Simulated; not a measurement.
All-electron atom: the astatine ion At8+ in [Xe] 4f14 5d9.

Method: scalar-relativistic Kohn-Sham, PBEsol, spin-polarised, spherical densities, finite nucleus; open shells are filled with parallel spins first (spin-orbit coupling, left out, can overturn this in heavy ions); Fermi nuclear charge, rms radius 5.5391 fm; computed with a radial shooting solver on a logarithmic mesh with Libxc functionals.

Energy parts (hartree):
| part | energy |
|---|---|
| total | -22837.9549 |
| kinetic | 26071.3501 |
| electron-nucleus | -56905.0560 |
| Hartree | 8397.2834 |
| exchange-correlation | -401.5324 |

Orbitals (lengths in bohr, moments of r in powers of bohr; <r^-3> diverges for s and p1/2):
| orbital | occ. | eigenvalue (hartree) | <r^-3> |
|---|---|---|---|
| 1s up | 1 | -3525.592 | - |
| 1s down | 1 | -3525.592 | - |
| 2s up | 1 | -642.5584 | - |
| 2s down | 1 | -642.5531 | - |
| 2p up | 3 | -547.4249 | 34160 |
| 2p down | 3 | -547.4204 | 34160 |
| 3s up | 1 | -159.8238 | - |
| 3s down | 1 | -159.8213 | - |
| 3p up | 3 | -132.8190 | 8034 |
| 3p down | 3 | -132.8163 | 8034 |
| 3d up | 5 | -106.4586 | 952.5 |
| 3d down | 5 | -106.4545 | 952.5 |
| 4s up | 1 | -40.69297 | - |
| 4s down | 1 | -40.68781 | - |
| 4p up | 3 | -31.84089 | 2020 |
| 4p down | 3 | -31.83595 | 2019 |
| 4d up | 5 | -21.96587 | 214.0 |
| 4d down | 5 | -21.96011 | 214.0 |
| 4f up | 7 | -11.15943 | 45.13 |
| 4f down | 7 | -11.15262 | 45.16 |
| 5s up | 1 | -10.79332 | - |
| 5s down | 1 | -10.76619 | - |
| 5p up | 3 | -8.20422 | 422.1 |
| 5p down | 3 | -8.17295 | 423.2 |
| 5d up | 5 | -5.27020 | 34.62 |
| 5d down | 4 | -5.23709 | 34.64 |
| 6s up | 0 | -4.03972 | - |
| 6s down | 0 | -4.01907 | - |
| 6p up | 0 | -3.28974 | 99.45 |
| 6p down | 0 | -3.27418 | 98.48 |

The highest occupied level is 5d down at -142.51 eV. The spin density at the nucleus is -9.416 e/bohr^3 (1s -0.263, 2s -1.784, 3s -0.010, 4s 1.647, 5s -9.007).

The run behind this needed 0.29 s (wall time) on one thread (processor not recorded).
